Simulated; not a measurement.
Consider the atomization: `C#CBF` → B• + 2 C• + F• + 2 H•.

Computed with an electronic-structure code on PBE0-D4/def2-TZVP structures; ΔE is electronic, products minus reactants. CBS: MP2 limit from def2 TZ/QZ plus the TZ coupled-cluster correction, frozen cores. This one scheme is used for every species, atoms too. DFT in def2-TZVPP. HSE06 is defined as in plane-wave codes. No spin–orbit coupling; open shells (•) take unrestricted orbitals. Spin–orbit coupling would lower the free atoms: a little for B, C, F.

| level | ΔE (kJ/mol) | difference from CCSD(T)/CBS |
| --- | --- | --- |
| LDA (SPW92) | 3110.3 | 414.4 |
| revPBE-D4 | 2714.0 | 18.1 |
| B97M-V | 2716.6 | 20.7 |
| PBE0-D4 | 2723.5 | 27.6 |
| r2SCANh-D4 | 2698.2 | 2.3 |
| r2SCAN0-D4 | 2662.6 | -33.3 |
| PBE | 2789.2 | 93.3 |
| revPBE | 2688.5 | -7.4 |
| BLYP | 2712.4 | 16.5 |
| r2SCAN0 | 2660.5 | -35.4 |
| HSE06 | 2720.5 | 24.6 |
| LC-ωPBE | 2705.8 | 9.9 |
| HF/def2-SVP | 2071.3 | -624.6 |
| CCSD/def2-SVP | 2563.5 | -132.4 |
| CCSD/def2-TZVPP | 2582.6 | -113.3 |
| CCSD(T)/def2-TZVPP | 2632.5 | -63.4 |
| CCSD(T)/CBS | 2695.9 | 0 |

Largest T1 diagnostic among the species: 0.015.

In def2-TZVPP, CCSD(T) changes the Hartree–Fock value by +596.1 kJ/mol (the triples alone add +49.8 kJ/mol) and MP2 changes it by +697.6 kJ/mol; breaking electron pairs costs correlation energy, which Hartree–Fock lacks. From PBE to PBE0 (25 % exact exchange), in def2-TZVPP and without D4, ΔE moves by −71.8 kJ/mol: exact exchange takes away binding that semilocal exchange gives to molecules. Leaving LDA and LC-ωPBE aside and taking each functional with its dispersion term where it has one, the values, not all of them listed here, spread over 183.8 kJ/mol, from BHLYP-D4 to PBE-D4. LDA lies +321.2 kJ/mol from PBE without D4, its usual overbinding.

For atomizations the MP2-based limit and the directly extrapolated one differ by several kJ/mol either way, and by 10 to 25 for some Ge, Se and Sn compounds, so smaller differences from it don't rank the levels.

Wall-clock times of runs on species here (6 atoms): revPBE-D4/def2-TZVPP single point, 1.1 s; PBE-D4/def2-TZVPP single point, 1.2 s; PBE0-D4/def2-TZVPP single point, 1.3 s; r2SCANh-D4/def2-TZVPP single point, 2.1 s; PBE0-D4/def2-TZVP relaxation, 8.5 s; PBE0-D4/def2-TZVP vibrational analysis, 37 s. They ran on 2 threads (processor not recorded). The program was a development build.
